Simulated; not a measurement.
A set of 12 reactions (ligand exchange), with CCSD(T)/CBS values in kJ/mol:

```json
{"reaction": "`CBF` + `OCF` → `FBOCF` + CH₄", "ΔE": "-132.1"}
{"reaction": "`[CH3][Zn][PH2]` + `[NH2][ZnH]` → `P[NH][ZnH]` + `[CH3][ZnH]`", "ΔE": "73.8"}
{"reaction": "`BCC(N)F` + `[CH3][AlH][OH]` → `B[O][AlH][CH3]` + `CC(N)F`", "ΔE": "-141.4"}
{"reaction": "`C[BH][GeH2][F]` + HCl → `[F][GeH2][Cl]` + `BC`", "ΔE": "-79.1"}
{"reaction": "`O[SiH2]C([SiH3])Cl` + `[CH3][In]([OH])[F]` → `[CH3][In]([F])[O][SiH3]` + `O[SiH2]CCl`", "ΔE": "-106.3"}
{"reaction": "`C[BH][ZnH]` + `NBN` → `CBNBN` + `[ZnH2]`", "ΔE": "-154.5"}
{"reaction": "`B[CH]([SiH3])[ZnH]` + CH₃NH₂ → `C[NH][ZnH]` + `BC[SiH3]`", "ΔE": "20.2"}
{"reaction": "`OBC[SiH3]` + `N[SiH2]S` → `[SiH3]N[SiH2]S` + `CBO`", "ΔE": "-51.5"}
{"reaction": "`CCO[SiH2]OC` + CH₃NH₂ → `CN[SiH2]OC` + `CCO`", "ΔE": "46.5"}
{"reaction": "`FBN([SiH3])[SiH3]` + `OBO` → `OBOBF` + `[SiH3]N[SiH3]`", "ΔE": "1.6"}
{"reaction": "`O[SiH](F)[SiH2][SiH3]` + `N[SiH](O)F` → `O[Si@@H](F)N[Si@@H](O)F` + `[SiH3][SiH3]`", "ΔE": "-92.9"}
{"reaction": "`[AlH2][S][SiH3]` + `OBOCF` → `FCOBO[SiH3]` + `[AlH2][SH]`", "ΔE": "-25.4"}
```

Program: an electronic-structure code. Geometries: PBE0-D4/def2-TZVP. ΔE: electronic, gas phase. CCSD(T)/CBS adds triple-zeta CCSD(T) − MP2 to the extrapolated MP2 energy (def2 sets, frozen cores). This one scheme is used for every species. Functionals use def2-TZVPP. B3LYP here is the variant with VWN-RPA as its local correlation; programs differ in this. Elements past krypton have def2 core potentials. For Ge, In outer-core shells are correlated without core-valence functions, which leaves a few kJ/mol of doubt a bond. Scalar relativity is left out up to krypton. Each species was taken in one conformer, which may not be the lowest.

**Question.** Give the mean, mean absolute and largest difference (level minus CCSD(T)/CBS, kJ/mol) for: r2SCAN-D4, PBE0-D4, B3LYP-D4, ωB97X-V, ωB97M-V, B2PLYP, PBE, PBE0, B3LYP, MP2/def2-TZVPP, SCS-MP2/def2-TZVPP, CCSD/def2-TZVPP, HF/CBS(def2), MP2/CBS(def2). (An estimate is asked.)

**Answer.** Computed: 
```
             level   mean  mean absolute  largest
         r2SCAN-D4   -0.2            2.5     -4.1
           PBE0-D4    3.6            4.6     13.0
          B3LYP-D4   -3.1            3.7     -9.3
           ωB97X-V   -1.7            2.5     -9.9
           ωB97M-V   -1.8            2.5     -8.3
            B2PLYP   -4.1            4.4     -8.5
               PBE    6.1            7.8     23.6
              PBE0    3.3            4.6     14.5
             B3LYP   -3.7            5.2    -10.3
    MP2/def2-TZVPP   -2.4            3.1     -8.6
SCS-MP2/def2-TZVPP   -5.0            5.3    -11.6
   CCSD/def2-TZVPP   -3.2            3.4     -8.5
      HF/CBS(def2)  -15.0           16.8    -34.2
     MP2/CBS(def2)   -0.7            1.9     -7.1
```

The largest T1 diagnostic in the set is 0.016, for `[ZnH2]` (customary mark 0.02).

CCSD(T)/CBS is a level of theory with its own doubt, and the functionals carry their triple-zeta basis error, so these figures describe this set and don't rank the functionals.

Wall-clock times of runs on species here (2 to 16 atoms): PBE0-D4/def2-TZVPP single point (47 runs), 0.2 to 9.5 s each on 2 to 4 threads, plus one NVIDIA H100 GPU for 3 of the runs; r2SCAN-D4/def2-TZVPP single point (47 runs), 0.6 to 13 s each on 2 to 4 threads, plus one NVIDIA H100 GPU for 3 of the runs; B97M-V/def2-TZVPP single point (39 runs), 0.7 to 21 s each on 2 to 4 threads, plus one NVIDIA H100 GPU for one of the runs; wB97M-V/def2-TZVPP single point (47 runs), 0.8 to 29 s each on 2 to 4 threads, plus one NVIDIA H100 GPU for 3 of the runs; PBE0-D4/def2-TZVP relaxation (47 runs), 0.65 s to 2.3 min each on 2 to 4 threads, plus one NVIDIA H100 GPU for 4 of the runs; PBE0-D4/def2-TZVP vibrational analysis (39 runs), 1.5 s to 3.4 min each on 2 to 4 threads, plus one NVIDIA H100 GPU for 2 of the runs. They ran on various AMD EPYC, Arm Neoverse and Intel Xeon processors (where recorded). Some hosts and some GPUs were shared, so the times are rough. The program was a development build.
